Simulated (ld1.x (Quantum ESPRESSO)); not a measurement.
# BP86 PAW dataset for Lu (Z = 71), non-relativistic all-electron reference.

```json
{
 "Element": "lutetium",
 "Generator": "ld1.x (Quantum ESPRESSO) 7.5",
 "Type": "PAW",
 "Functional": "BP86",
 "Relativity": "non-relativistic",
 "Frozen core": "[Kr] 4d10",
 "Valence charge": "25",
 "Reference configuration": "4f14 5s2 5p6 5d1 6s2 6p0",
 "Partial waves": "5s (bound): rcut 2.15, rcutus 2.30 bohr; 6s (bound): rcut 2.15, rcutus 2.30 bohr; 5p (bound): rcut 1.90, rcutus 2.15 bohr; 6p (bound, empty): rcut 1.90, rcutus 2.15 bohr; 5d (bound): rcut 1.80, rcutus 2.15 bohr; 5d channel at 0.9 Ry: rcut 1.80, rcutus 2.15 bohr; 4f (bound): rcut 0.75, rcutus 0.80 bohr; 4f channel at -0.45 Ry: rcut 0.75, rcutus 0.80 bohr",
 "Local potential": "all-electron potential smoothed inside 1.95 bohr (lloc = -1)",
 "Core correction": "a·sin(br)/r model core, default radius (core density twice the valence density)",
 "Augmentation charge": "BG, radius 0.65 bohr"
}
```

All-electron outer shells of the reference configuration (BP86, non-relativistic, ld1.x):

| shell | level (eV) | outermost node (bohr) | outermost maximum (bohr) |
| --- | --- | --- | --- |
| 4p | -334.11 | 0.26 | 0.48 |
| 4d | -193.81 | 0.23 | 0.48 |
| 5s | -50.93 | 0.61 | 1.13 |
| 5p | -30.21 | 0.63 | 1.24 |
| 4f | -15.34 | – | 0.46 |
| 6s | -4.23 | 1.55 | 3.36 |
| 5d | -2.77 | 0.69 | 1.78 |
| 6p | -1.55 | 1.79 | 4.37 |

Calculated quality:

```json
{
 "Configuration tests": "test run stopped at test 2 of 7 (negative rho)",
 "Lowest eigenvalue of the overlap operator": "-0.14 (p channel); it is negative, so in a basis up to 400 Ry S is not positive definite and the file is unfit for use"
}
```

The ghost test of this file was not conclusive. Its overlap operator is not positive definite in a basis up to 400 Ry (lowest eigenvalue p -0.14), so the file is unfit for use: the generalised eigenproblem breaks down once the basis is large enough, and its test numbers describe a broken file.

Generation and tests took about 1.7 s on one core of a shared server CPU.
